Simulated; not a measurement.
A nudged elastic band was laid between two geometries of FH + H4Sn (7 atoms, charge 0, multiplicity 1).

The calculation used RKS PBE-D4/def2-TZVP.

```
movable images  : 9
climbing image  : yes
spring          : 5.0 eV/Å²
optimiser       : quadratic models (default)
start path      : through a guess of the saddle point
force threshold : 0.05 eV/Å
iteration limit : 60
end points      : relaxed
```

First end point:

```xyz
7
Properties=species:S:1:pos:R:3
Sn 0.240 0.000 -0.216
H -0.109 0.000 1.485
H 1.947 0.000 -0.362
H -0.435 1.415 -0.900
H -0.435 -1.415 -0.899
F -2.646 0.000 1.929
H -1.703 0.000 1.892
```

Last end point:

```xyz
7
Properties=species:S:1:pos:R:3
Sn -0.282 0.000 -0.755
H -0.388 0.000 3.435
H 1.141 0.000 0.201
H -0.512 1.437 -1.661
H -0.512 -1.437 -1.661
F -1.747 0.000 0.539
H -0.841 0.000 2.832
```

(1) Which bonds break or form, and what moves?

(2) Give the energies along the band, and the barrier.

(3) What is the geometry of the highest image?

Answers

(1) Bonds broken: Sn1–H2, F6–H7. Bonds formed: Sn1–F6, H2–H7. FH + H4Sn becomes FH3Sn + H2.

(2) It converged. The highest image is number 4 of 0 to 10, 1.01 eV above the first end and 1.34 eV above the last; the last end lies 0.33 eV below the first. A vibrational analysis at the climbing image gives 2 clearly imaginary modes (950i, 88i cm⁻¹): a point of higher order. A lower path may pass nearby, or the ends, which weren't checked, may share the extra mode. The orbitals stay closed-shell, which can raise the energy where a bond breaks towards radicals; this wasn't checked here.

| image | path coordinate (Å) | energy (eV) | Sn1–H2 (Å) | F6–H7 (Å) | Sn1–F6 (Å) |
| --- | --- | --- | --- | --- | --- |
| 0 | 0.00 | 0.00 | 1.74 | 0.94 | 3.60 |
| 1 | 0.43 | 0.01 | 1.74 | 0.95 | 3.28 |
| 2 | 0.86 | 0.14 | 1.76 | 0.96 | 2.88 |
| 3 | 1.28 | 0.54 | 1.86 | 1.01 | 2.51 |
| 4 | 1.71 | 1.01 | 2.05 | 1.25 | 2.24 |
| 5 | 2.16 | 0.54 | 2.32 | 1.61 | 2.05 |
| 6 | 2.61 | 0.09 | 2.65 | 1.86 | 1.98 |
| 7 | 3.06 | -0.17 | 3.01 | 2.05 | 1.96 |
| 8 | 3.51 | -0.29 | 3.40 | 2.24 | 1.96 |
| 9 | 3.97 | -0.32 | 3.83 | 2.42 | 1.95 |
| 10 | 4.42 | -0.33 | 4.19 | 2.47 | 1.95 |

(3) 
```xyz
7
Properties=species:S:1:pos:R:3
Sn -0.184 0.000 -0.148
H -0.056 0.000 1.897
H 1.542 0.000 0.000
H -0.694 1.470 -0.854
H -0.694 -1.470 -0.854
F -2.047 0.000 1.096
H -1.007 0.000 1.792
```

The run took 45 s on 4 threads of AMD EPYC 9R45 96-Core Processor (Zen 5) (shared host), peak memory 0.19 GiB.
